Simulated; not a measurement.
Values are calculated unless marked as measured or tabulated.
Species: the iridium ion Ir4+. Configuration: [Kr] 4d10 4f14 5s1.5 5p6 5d5 6d0.5 (fractional occupations, a model configuration). Level of theory: scalar-relativistic Kohn-Sham, r2SCAN, spin-polarised, spherical densities, finite nucleus; open shells are filled with parallel spins first (spin-orbit coupling, left out, can overturn this in heavy ions); meta-GGA in the generalised Kohn-Sham scheme; Fermi nuclear charge, rms radius 5.4032 fm (a radial shooting solver on a logarithmic mesh with Libxc functionals).

Local quantities along the radius. ELF = 1/(1 + alpha^2) is the electron localisation function; alpha = (tau - tau_W)/tau_unif compares the Pauli kinetic energy density with that of the uniform gas (summed over spins); -r V(r) is the screened charge that the Kohn-Sham potential of spin up presents (atomic units); 4 pi r^2 rho is in e/bohr; s = |grad rho|/(2 (3 pi^2)^(1/3) rho^(4/3)) is the reduced gradient. tau is taken from the large components.

r (bohr),ELF,alpha,-r V(r),4 pi r^2 rho,s
0.0007612,1.000,0.02204,76.69,6.081,1.033
0.00104,0.999,0.02326,76.56,9.770,0.8744
0.001421,0.999,0.02536,76.37,15.44,0.7582
0.001925,0.999,0.02873,76.12,23.61,0.6785
0.00263,0.999,0.03443,75.78,35.46,0.6254
0.003594,0.998,0.04420,75.32,51.15,0.5977
0.004909,0.996,0.06200,74.70,69.87,0.5935
0.006653,0.991,0.09607,73.90,88.31,0.6123
0.00909,0.971,0.1726,72.82,102.3,0.6545
0.01242,0.886,0.3588,71.43,106.0,0.7096
0.01683,0.620,0.7824,69.59,99.68,0.7225
0.02299,0.350,1.363,67.24,94.16,0.5698
0.03141,0.415,1.187,64.41,106.4,0.3264
0.04257,0.673,0.6978,61.11,133.0,0.2946
0.05816,0.725,0.6153,56.90,142.1,0.4153
0.07945,0.455,1.095,51.87,119.3,0.4724
0.1085,0.393,1.243,46.24,114.1,0.2475
0.1471,0.688,0.6736,40.45,132.4,0.2674
0.201,0.591,0.8317,33.86,103.6,0.4901
0.2745,0.277,1.617,26.99,70.13,0.2928
0.3721,0.650,0.7333,21.21,83.63,0.1968
0.5083,0.662,0.7148,15.56,65.78,0.4545
0.6945,0.343,1.385,11.26,30.92,0.5883
0.9412,0.483,1.034,8.622,19.09,0.4461
1.286,0.670,0.7020,6.788,11.57,0.6688
1.757,0.450,1.105,5.587,4.075,1.232
2.4,0.069,3.687,4.782,0.8409,2.179
3.252,0.020,7.027,4.588,0.2633,1.623
4.443,0.030,5.694,4.478,0.1220,2.668
6.07,0.004,15.27,4.277,0.01859,8.174
8.227,0.000,124.3,4.081,0.0005886,36.48

On this mesh the ELF has minima near r = 0.027, 0.092, 0.27, 0.81 bohr, which separate the shells, and maxima near 0.050 (0.74), 0.17 (0.71), 0.44 (0.72), 1.3 (0.67).

Self-consistent cycle (total energy in hartree, residual of the potential): 1: -17780.58408, 2e+01; 2: -17811.40665, 1e+01; 3: -17819.86584, 1e+00; 4: -17820.02298, 1e+00; 5: -17820.27490, 1e-01; 6: -17820.29013, 4e-02; 7: -17820.29032, 2e-02; 8: -17820.29044, 5e-04; 9: -17820.29044, 5e-05; 10: -17820.29044, 2e-05; 11: -17820.29044, 4e-07.

Time and hardware: the run behind this took 0.25 s on one thread (processor not recorded).
